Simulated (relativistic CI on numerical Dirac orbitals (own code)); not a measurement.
# Rg⁹⁺: what numerical and physical settings do to a radial Dirac CI calculation

Reference input:

```
atom Rg  Z=111  charge=9  electrons=102
nucleus A=282  rms_radius_fm=6.0522
hamiltonian dirac-coulomb  breit=on  qed=on  c_scale=1
orbitals kli  potential=per-configuration
slater_scale 1
correlation none
mixing on
grid step=0.0125 r_max=25.9
scf mixing=0.4 start=green max_iterations=150 tolerance=2e-08 node_fill=0.05
configurations
  [Rn] 5f14 6d2
end
```

Computed lowest total energy -46019.86103 Ha, first excitation 22033.9 cm⁻¹, 12 SCF steps. Runs with settings changed; * marks those that are bad on purpose (the QED terms keep the true α when c is scaled):

```csv
Changed,Outcome,Lowest level,ΔE (Ha),First excitation (cm⁻¹),SCF steps,Message
speed of light × 0.8,converged,6d2 3F_2,-8420,22546.6,12,
start potential thomas-fermi,converged,6d2 3F_2,1.64e-08,22033.9,12,
"SCF mixing 0.1, iteration limit 20",converged,6d2 3F_2,2.93e-08,22033.9,15,
"start potential bare, SCF mixing 0.05, nuclear radius 7.8679 fm",converged,6d2 3F_2,50.3,22038.8,22,
nuclear radius 605.2214 fm *,converged,6d2 3F_2,9890,23203.2,12,
iteration limit 6 *,not converged,,,,6,SCF of 1s2 2s2 2p6 3s2 3p6 3d10 4s2 4p6 4d10 4f14 5s2 5p6 5d10 5f14 6s2 6p6 6d2 did not converge
```
